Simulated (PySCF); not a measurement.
A species of formula C7H13PSi has this rotational fingerprint, computed with PBE0/pcSseg-1 in PySCF (dipole) on a GFN2-xTB geometry, gas phase:

```
Rotational constants : A = 1320, B = 1120, C = 812.6 MHz
Dipole components    : |μa| = 0.02 D, |μb| = 2.08 D, |μc| = 1.33 D
Inertial defect      : -212.46 u·Å²
κ                    : 0.21
```

**Question.** Which structure is it? (One computed conformer of each.)
A. `[CH3:1][CH2:2][p:3]1[cH:4][cH:5][c:6]([CH3:7])[c:8]1[SiH3:9]` with C1–C2–P3–C4 78°
B. `CC1=C(C)C(C)=C([SiH3])P1`
C. `[CH3:1][CH2:2][c:3]1[cH:4][cH:5][c:6]([SiH3:7])[p:8]1[CH3:9]` with C1–C2–C3–C4 -108°
D. `[CH2:1]=[CH:2][P:3]1[CH2:4][CH2:5][C:6]([CH3:7])=[C:8]1[SiH3:9]` with C1–C2–P3–C4 124°, C2–P3–C4–C5 -78°, P3–C4–C5–C6 -26°, C4–C5–C6–C7 -163°, C2–P3–C8–C6 86°
E. `[CH2:1]=[CH:2][C:3]1=[C:4]([SiH3:5])[CH2:6][CH2:7][P:8]1[CH3:9]` with C1–C2–C3–C4 -179°, C3–C4–C6–C7 -14°, C4–C6–C7–P8 21°, C6–C7–P8–C9 78°, C2–C3–P8–C7 -170°
F. `[SiH3:1][C:2]1=[CH:3][CH2:4][P:5]([CH:6]2[CH2:7][CH2:8]2)[CH2:9]1` with C4–P5–C6–C7 -169°, C2–C3–C4–P5 -14°, C3–C4–P5–C6 -78°, P5–C6–C7–C8 108°, C4–P5–C9–C2 -19°

**Answer.** D. It is C=CP1CCC(C)=C1[SiH3], an asymmetric top, point group C1. The candidates at the same level (rigid rotor, commonest isotopes):

```tsv
SMILES	A (MHz)	B (MHz)	C (MHz)	μa (D)	μb (D)	μc (D)	Δ (u·Å²)	point group	rotor
C=CC1=C([SiH3])CCP1C	1488	999.7	686.2	0.30	0.77	0.81	-108.56	C1	asymmetric top
[SiH3]C1=CCP(C2CC2)C1	2163	681.2	615.3	0.10	0.09	0.91	-154.17	C1	near-prolate asymmetric top
Cc1[pH]c([SiH3])c(C)c1C	1736	913.9	612.8	1.59	1.35	0.56	-19.33	–	asymmetric top
C=CP1CCC(C)=C1[SiH3]	1320	1120	812.6	0.02	2.08	1.33	-212.46	C1	asymmetric top
CCp1ccc(C)c1[SiH3]	1598	927.1	654.2	0.16	0.90	1.22	-88.77	C1	asymmetric top
CCc1ccc([SiH3])p1C	2273	722.3	634.5	1.14	0.05	1.14	-125.48	C1	asymmetric top
```

`CCc1ccc([SiH3])p1C` has A 72 % too high; `CCp1ccc(C)c1[SiH3]` has A 21 % too high; `[SiH3]C1=CCP(C2CC2)C1` has A 64 % too high; `C=CC1=C([SiH3])CCP1C` has C 16 % too low; `Cc1[pH]c([SiH3])c(C)c1C` has A 32 % too high. No structure here is proved a minimum.

Run times: 6 timed runs behind this (PBE0/pcSseg-1 NMR shielding; inputs of 22 atoms) took 50 s to 2.7 min of wall time each (median 84 s), on one thread of Arm Neoverse N1 or Arm Neoverse V1 (where recorded). Some hosts were shared, so the times are rough.
